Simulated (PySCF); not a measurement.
Input for PySCF:
```python
from pyscf import gto, scf, dft

mol = gto.M(
    atom='''
Si    0.00000000   -0.00000000   -0.00000000
H    -0.00225122    1.46487536   -0.01035909
H     1.26905148   -0.73079251   -0.03772063
H    -1.26680026   -0.73408285    0.04807972
''',
    basis='6-31g',
    charge=1,
    verbose=4,
)

mf = dft.RKS(mol)
mf.xc = 'b3lyp'
mf.kernel()
```

Task: What does this run give for the HOMO-LUMO gap, HOMO energy, nuclear repulsion energy, number of basis functions, total energy, Mulliken (on the basis functions themselves) charges in atom order?

Result: 
```yaml
HOMO-LUMO gap: 6.97 eV
HOMO energy: -17.66 eV
nuclear_repulsion_energy: 15.7975 Eh
number_of_basis_functions: 19
total_energy: -290.905264 Ha
Mulliken (on the basis functions themselves) charges in atom order: Si1 0.91, H2 0.03, H3 0.03, H4 0.03
```
